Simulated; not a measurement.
Results of a calculation; reference values are marked as such.
All-electron atom: Sb IV in [Kr] 4d9 5s2 6s1 (not the ground configuration). Code: a radial shooting solver on a logarithmic mesh with Libxc functionals. Model: non-relativistic Kohn-Sham, PBE, spin-polarised, spherical densities, point nucleus; open shells are filled with parallel spins first (spin-orbit coupling, left out, can overturn this in heavy ions); relativity is left out, which matters for an element this heavy.

X-ray form factor f0, the Fourier transform of the density (f0(0) = 48):

sin(theta)/lambda (1/angstrom)  f0 (electrons)
0.05                                    47.196
0.1                                     45.263
0.15                                    42.940
0.2                                     40.491
0.25                                    37.932
0.3                                     35.345
0.4                                     30.555
0.5                                     26.608
0.6                                     23.496
0.8                                     19.252
1                                       16.484
1.25                                    13.646
1.5                                     11.090
2                                        7.421

Run time: the calculation behind this took 0.29 s (wall time) on one thread (processor not recorded).
